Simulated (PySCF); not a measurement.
Species: Ni(CS)4, C4NiS4 (singlet state).
Bonds: Ni1–C2, Ni1–C4, Ni1–C6, Ni1–C8, C2–S3, C4–S5, C6–S7, C8–S9.

The closed-shell ground state was solved at several levels (PySCF, density fitting, gas phase, non-relativistic). Isolated species at its PBE0-D3(BJ)/def2-SVP geometry, gas phase.

```tsv
level	basis functions	HOMO (eV)	LUMO (eV)	gap (eV)	dipole (D)
PBE/pcSseg-1 (pcSseg-2 on Ni)	237	-5.94	-2.83	3.11	0.03
wB97X-D/def2-SVPD	222	-8.59	-0.35	8.24	0.03
B3LYP/pcSseg-1 (pcSseg-2 on Ni)	237	-6.65	-2.12	4.53	0.03
```

(1) Estimate the row for PBE0/pcSseg-1 (pcSseg-2 on Ni), a basis of 237 functions; the other rows only guide the guess.

(2) Over all these levels, which gives the widest orbital gap and which the narrowest?

(3) In the pcSseg-1 (pcSseg-2 on Ni) basis, how does the gap go with the fixed share of exact exchange?

(4) How far do the dipole and the HOMO energy spread over the levels?

## Answers

(1) HOMO -6.90 eV, LUMO -1.98 eV, gap 4.92 eV, dipole 0.03 D.

(2) wB97X-D/def2-SVPD (range-separated hybrid) has the widest, 8.24 eV, and PBE/pcSseg-1 (pcSseg-2 on Ni) (GGA) the narrowest, 3.11 eV. Functional and basis both differ between the two, so the spread mixes both effects.

(3) PBE (0 %) 3.11 eV; B3LYP (20 %) 4.53 eV; PBE0 (25 %) 4.92 eV. Each rise in the share widens the gap here.

(4) The dipole runs from 0.03 to 0.03 D (mean 0.03 D) and the HOMO from -8.59 to -5.94 eV.

Wall time of the runs with 9 atoms in the input: PBE0/pcSseg-1 Ni:pcSseg-2 NMR shielding, 97 s; TDDFT wB97X-D/def2-SVPD, 98 s; B3LYP/pcSseg-1 Ni:pcSseg-2 NMR shielding, 1.8 min; PBE/pcSseg-1 Ni:pcSseg-2 NMR shielding, 5.7 min. They ran on one thread of Arm Neoverse V2. The times give a sense of scale, and aren't a controlled comparison. The hosts were shared with other jobs, which can slow a run.
